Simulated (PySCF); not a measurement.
Job file and geometry (Å, from GFN2-xTB) of an NMR shielding run on SMILES FC(F)(F)[C@@H]1OC[C@@]1(F)Br, C₄H₃BrF₄O, GIAO PBE0/pcSseg-1 NMR shielding, non-relativistic, gas phase in PySCF 2.14.0, density-fitted response routines; density fitting, a coarse starting grid and PySCF grid level 2 are the driver's defaults:

```
$ OMP_NUM_THREADS=1 python probes_run.py task.json out

{"job": {"kind": "nmr", "xc": "PBE0", "basis": "pcSseg-1"}, "charge": 0, "multiplicity": 1}
F      2.459408    -0.433083     1.093192
C      1.648236     0.041945     0.146807
F      2.131479     1.232528    -0.224337
F      1.736383    -0.776356    -0.900899
C      0.209036     0.170099     0.667926
O     -0.417113    -1.093085     0.819501
C     -1.327868    -0.865862    -0.262981
C     -0.821348     0.570011    -0.399767
F     -0.331775     0.914085    -1.605652
Br    -2.057931     1.965772     0.148166
H      0.230843     0.757589     1.593039
H     -1.096173    -1.487589    -1.132632
H     -2.367564    -0.995566     0.039907
```

Q: What does the program print?

A: 
```
coarse grid: 61848 points
cycle   1  E = -3201.4585785848  dE =  6.298e-01  |g| = 1.320e+00  |ddm| = 3.400e+00
cycle   2  E = -3201.1182592521  dE =  3.403e-01  |g| = 1.883e+00  |ddm| = 1.898e+00
cycle   3  E = -3201.6836547246  dE = -5.654e-01  |g| = 2.221e-01  |ddm| = 1.372e+00
cycle   4  E = -3201.6897416331  dE = -6.087e-03  |g| = 8.470e-02  |ddm| = 1.810e-01
cycle   5  E = -3201.6907466703  dE = -1.005e-03  |g| = 2.317e-02  |ddm| = 6.860e-02
cycle   6  E = -3201.6908285484  dE = -8.188e-05  |g| = 4.457e-03  |ddm| = 1.565e-02
cycle   7  E = -3201.6908315464  dE = -2.998e-06  |g| = 1.201e-03  |ddm| = 4.956e-03
final grid: 131648 points
cycle   8  E = -3201.6908530943  dE =  1.412e-07  |g| = 1.595e-03  |ddm| = 3.077e-03
cycle   9  E = -3201.6908526269  dE =  4.673e-07  |g| = 2.274e-03  |ddm| = 3.302e-03
cycle  10  E = -3201.6908536081  dE = -9.811e-07  |g| = 1.982e-04  |ddm| = 1.894e-03
cycle  11  E = -3201.6908536152  dE = -7.121e-09  |g| = 1.573e-05  |ddm| = 1.296e-04
cycle  12  E = -3201.6908536152  dE = -4.184e-11  |g| = 4.705e-06  |ddm| = 1.357e-05
converged SCF energy = -3201.6908536152

GIAO shielding tensors (ppm)
atom      isotropic    diamagn.    paramagn.     s11        s22        s33       span
  0 F      256.606     470.047    -213.440    178.861    248.405    342.552    163.691
  1 C       55.680     240.219    -184.538     50.708     56.182     60.151      9.443
  2 F      262.944     471.757    -208.813    183.538    267.651    337.644    154.106
  3 F      268.756     473.872    -205.115    191.872    270.373    344.024    152.152
  4 C       89.958     250.363    -160.405     75.434     83.089    111.352     35.918
  5 O      322.943     394.444     -71.500    266.394    329.201    373.234    106.840
  6 C       94.750     246.495    -151.745     71.518     82.334    130.397     58.879
  7 C       71.423     237.239    -165.816     42.578     61.784    109.907     67.329
  8 F      293.477     472.058    -178.581    255.072    275.188    350.172     95.101
  9 Br    1819.159    3121.678   -1302.519   1063.729   1471.255   2922.493   1858.764
 10 H       26.524      29.043      -2.519     24.033     26.919     28.620      4.587
 11 H       26.157      28.219      -2.062     23.225     25.487     29.760      6.534
 12 H       26.468      28.299      -1.831     22.973     26.479     29.952      6.979
```

Relativistic effects, spin–orbit coupling among them, are left out; they matter for Br and for the light atoms bonded to it.

Size and cost of the density-fitted run: 209 basis functions, 47 s wall time on 1 thread of an Arm Neoverse V1, shared host; peak memory 0.86 GiB.
